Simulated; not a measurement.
Results of a calculation; reference values are marked as such.
Ionisation ladder of plutonium, from Pu22+ to Pu43+. Each ion is in the ground configuration listed by NIST, and IE = E(next ion) - E(this ion). Level of theory: scalar-relativistic Kohn-Sham, PBE, spin-unpolarised, spherical densities, point nucleus (a radial shooting solver on a logarithmic mesh with Libxc functionals).

| species | configuration | E (hartree) | IE, Delta-SCF (eV) | IE, NIST (eV) | kind | error (eV) |
|---|---|---|---|---|---|---|
| Pu22+ | [Xe] 4f14 5d4 | -29397.2163 | 569.54 | 575 | theory | -5.5 |
| Pu23+ | [Xe] 4f14 5d3 | -29376.2862 | 600.05 | 605 | theory | -5.0 |
| Pu24+ | [Xe] 4f14 5d2 | -29354.2349 | 630.91 | 637 | theory | -6.1 |
| Pu25+ | [Xe] 4f14 5d1 | -29331.0492 | 662.13 | 668 | theory | -5.9 |
| Pu26+ | [Xe] 4f14 | -29306.7165 | 830.10 | 820 | theory | +10.1 |
| Pu27+ | [Kr] 4d10 4f14 5s2 5p5 | -29276.2108 | 864.57 | 850 | theory | +14.6 |
| Pu28+ | [Kr] 4d10 4f14 5s2 5p4 | -29244.4383 | 899.30 | 890 | theory | +9.3 |
| Pu29+ | [Kr] 4d10 4f14 5s2 5p3 | -29211.3897 | 934.26 | 930 | theory | +4.3 |
| Pu30+ | [Kr] 4d10 4f14 5s2 5p2 | -29177.0564 | 969.45 | 1030 | theory | -60.5 |
| Pu31+ | [Kr] 4d10 4f14 5s2 5p1 | -29141.4297 | 1004.9 | 1070 | theory | -65.1 |
| Pu32+ | [Kr] 4d10 4f14 5s2 | -29104.5000 | 1179.3 | 1180 | theory | -0.7 |
| Pu33+ | [Kr] 4d10 4f14 5s1 | -29061.1623 | 1218.3 | 1220 | theory | -1.7 |
| Pu34+ | [Kr] 4d10 4f14 | -29016.3894 | 1441.2 | 1340 | theory | +101.2 |
| Pu35+ | [Kr] 4d10 4f13 | -28963.4246 | 1508.0 | 1420 | theory | +88.0 |
| Pu36+ | [Kr] 4d10 4f12 | -28908.0049 | 1575.9 | 1500 | theory | +75.9 |
| Pu37+ | [Kr] 4d10 4f11 | -28850.0901 | 1644.9 | 1580 | theory | +64.9 |
| Pu38+ | [Kr] 4d10 4f10 | -28789.6407 | 1715.0 | 1660 | theory | +55.0 |
| Pu39+ | [Kr] 4d10 4f9 | -28726.6173 | 1786.1 | 1740 | theory | +46.1 |
| Pu40+ | [Kr] 4d10 4f8 | -28660.9808 | 1858.2 | 1820 | theory | +38.2 |
| Pu41+ | [Kr] 4d10 4f7 | -28592.6928 | 1931.4 | 1890 | theory | +41.4 |
| Pu42+ | [Kr] 4d10 4f6 | -28521.7149 | 2005.6 | 1990 | theory | +15.6 |
| Pu43+ | [Kr] 4d10 4f5 | -28448.0092 | 2080.9 | 2070 | theory | +10.9 |

Reference values: NIST Atomic Spectra Database (exp. = measured, semi-emp. = semi-empirical, theory = theoretical value adopted there). The ionisation energy per charge of the ion left behind rises most, in proportion, at Pu26+ ([Xe] 4f14), from 25.466 to 30.745 eV. Spin polarisation and multiplet splitting are left out, so open shells lie too high by an amount that depends on their filling. Spin-orbit splitting is averaged out at the scalar-relativistic level.

Beside tabulated values, note that spin-unpolarised runs miss the spin-polarisation part of the exchange energy of open shells, and scalar-relativistic runs lack spin-orbit coupling.

Timing: 23 timed runs behind this took 0.16 to 0.22 s of wall time each (median 0.17 s), on one thread (processor not recorded).
